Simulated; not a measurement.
Ionisation ladder of actinium, from Ac66+ to Ac87+. Each ion is in the ground configuration listed by NIST, and IE = E(next ion) - E(this ion). Calculated with a radial shooting solver on a logarithmic mesh with Libxc functionals: Dirac Kohn-Sham, BLYP, spin-unpolarised, spherical densities, finite nucleus; open shells fill j = l - 1/2 first; Fermi nuclear charge, rms radius 5.6697 fm.

species,configuration,E (hartree),"IE, Delta-SCF (eV)",-e(HOMO) (eV),HOMO,<r> HOMO (bohr),"IE, NIST (eV)",kind,error (eV)
Ac66+,[Ar] 3d5,-21265.4218,7603.5,7518.5,3d5/2,0.137,7600,theory,+3.5
Ac67+,[Ar] 3d4,-20985.9981,7958.1,7869.7,3d3/2,0.132,7950,theory,+8.1
Ac68+,[Ar] 3d3,-20693.5427,8136.0,8046.8,3d3/2,0.131,8120,theory,+16.0
Ac69+,[Ar] 3d2,-20394.5514,8315.2,8225.4,3d3/2,0.130,8310,theory,+5.2
Ac70+,[Ar] 3d1,-20088.9742,8495.7,8405.2,3d3/2,0.129,8480,theory,+15.7
Ac71+,[Ar],-19776.7633,8990.0,8912.8,3p3/2,0.151,8970,theory,+20.0
Ac72+,[Ne] 3s2 3p5,-19446.3856,9144.8,9067.3,3p3/2,0.150,9120,theory,+24.8
Ac73+,[Ne] 3s2 3p4,-19110.3202,9299.9,9222.3,3p3/2,0.149,9290,theory,+9.9
Ac74+,[Ne] 3s2 3p3,-18768.5539,9455.2,9377.6,3p3/2,0.149,9440,theory,+15.2
Ac75+,[Ne] 3s2 3p2,-18421.0803,10523.8,10437.4,3p1/2,0.134,10480,theory,+43.8
Ac76+,[Ne] 3s2 3p1,-18034.3393,10696.2,10610.1,3p1/2,0.133,10660,theory,+36.2
Ac77+,[Ne] 3s2,-17641.2598,11071.8,10993.3,3s1/2,0.143,11030,theory,+41.8
Ac78+,[Ne] 3s1,-17234.3786,11225.9,11149.7,3s1/2,0.142,11200,theory,+25.9
Ac79+,[Ne],-16821.8336,23536,23330,2p3/2,0.0570,23480,theory,+56.3
Ac80+,[He] 2s2 2p5,-15956.8903,23950,23743,2p3/2,0.0567,23890,theory,+60.3
Ac81+,[He] 2s2 2p4,-15076.7346,24366,24158,2p3/2,0.0564,24340,theory,+25.6
Ac82+,[He] 2s2 2p3,-14181.3142,24782,24574,2p3/2,0.0561,24760,theory,+21.9
Ac83+,[He] 2s2 2p2,-13270.5975,28746,28495,2p1/2,0.0467,28610,theory,+136.1
Ac84+,[He] 2s2 2p1,-12214.1975,29247,28997,2p1/2,0.0464,29160,theory,+87.3
Ac85+,[He] 2s2,-11139.3775,29975,29779,2s1/2,0.0572,29850,theory,+124.8
Ac86+,[He] 2s1,-10037.8223,30351,30168,2s1/2,0.0570,30293.1,theory,+58.2
Ac87+,[He],-8922.4312,120630,119811,1s1/2,0.0143,119946,theory,+684.3

Reference values: NIST Atomic Spectra Database (exp. = measured, semi-emp. = semi-empirical, theory = theoretical value adopted there). Errors are taken from the NIST values before rounding. The ionisation energy per charge of the ion left behind rises most, in proportion, at Ac87+ ([He]), from 348.87 to 1370.8 eV. Spin polarisation and multiplet splitting are left out, so open shells lie too high by an amount that depends on their filling.

Beside tabulated values, note that spin-unpolarised runs miss the spin-polarisation part of the exchange energy of open shells.

Timing: 23 timed runs behind this took 0.02 to 0.08 s of wall time each (median 0.06 s), on one thread (processor not recorded).
